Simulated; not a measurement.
Consider the formal exchange of groups at the Si–N bond: `OCN[SiH2]F` + `CO[SiH](F)SC` → `CO[SiH](F)S[SiH2]F` + `CNCO`.

Computed with an electronic-structure code on PBE0-D4/def2-TZVP structures; ΔE is electronic, products minus reactants. CBS: MP2 limit from def2 TZ/QZ plus the TZ coupled-cluster correction, frozen cores. DFT in def2-TZVPP. One conformer a species, not always the lowest.

`OCN[SiH2]F`:

Z-matrix (Å, degrees):
```
C
N 1 1.436
O 1 1.406 2 114.1
H 1 1.098 2 107.7 3 124.1
H 1 1.092 2 110.6 3 -118.0
Si 2 1.700 1 124.9 3 -97.5
H 2 1.009 1 113.3 3 64.6
H 3 0.962 1 108.2 2 58.5
F 6 1.607 2 113.3 1 73.0
H 6 1.480 2 108.6 1 -43.4
H 6 1.479 2 108.4 1 -168.5
```

`CO[SiH](F)SC`:

Z-matrix (Å, degrees):
```
C
O 1 1.414
H 1 1.093 2 110.4
H 1 1.094 2 111.6 3 121.3
H 1 1.090 2 108.0 3 -119.0
Si 2 1.617 1 127.4 3 -79.3
S 6 2.113 2 109.4 1 -54.4
F 6 1.600 2 111.6 1 64.8
H 6 1.474 2 107.4 1 -179.1
C 7 1.820 6 99.1 2 168.7
H 10 1.089 7 106.5 6 179.6
H 10 1.088 7 110.8 6 -61.6
H 10 1.090 7 111.2 6 61.3
```

`CO[SiH](F)S[SiH2]F`:

```xyz
13

C     1.317   -1.510    0.752
O     1.463   -1.059   -0.580
Si    0.617    0.113   -1.300
F     0.987    0.024   -2.837
S    -1.486   -0.201   -1.111
Si   -1.875    1.284    0.346
F    -1.180    0.901    1.735
H     1.620   -0.738    1.465
H     1.960   -2.381    0.879
H     0.282   -1.796    0.960
H     0.968    1.461   -0.803
H    -3.339    1.301    0.542
H    -1.332    2.602   -0.048
```

`CNCO`:

```xyz
11

C    -1.112   -0.820    0.408
N    -0.203    0.305    0.476
C     0.835    0.273   -0.521
O     1.552    1.474   -0.523
H    -1.853   -0.739    1.204
H    -0.623   -1.803    0.495
H    -1.647   -0.799   -0.545
H     0.218    0.368    1.395
H     0.349    0.078   -1.489
H     1.587   -0.516   -0.360
H     0.897    2.180   -0.539
```

| level | ΔE (eV) |
| --- | --- |
| ωB97M-V | 0.26 |
| r2SCAN | 0.23 |

**Question.** What does CCSD(T)/CBS give? (An estimate is asked.)

**Answer.** The calculation gave: +0.26 eV. The listed levels differ from it by 0.00, -0.03 eV.

Largest T1 diagnostic among the species: 0.012.

CCSD(T)/CBS has its own doubt, a few kJ/mol and more with outer-core shells, so smaller differences from it don't rank the levels.

Wall-clock times of runs on species here (11 to 13 atoms): PBE0-D4/def2-TZVPP single point (4 runs), 2.4 to 3.3 s each on 2 to 4 threads, plus one NVIDIA H100 GPU for 2 of the runs; B97M-V/def2-TZVPP single point (2 runs), 11 to 17 s each on 2 to 4 threads; PBE0-D4/def2-TZVP relaxation (4 runs), 25 s to 1.7 min each on 2 to 4 threads, plus one NVIDIA H100 GPU for 2 of the runs; PBE0-D4/def2-TZVP vibrational analysis (2 runs), 2.4 to 4.8 min each on 2 to 4 threads. They ran on AMD EPYC 7R13 or Arm Neoverse V1 (where recorded). Some hosts and some GPUs were shared, so the times are rough. The program was a development build.
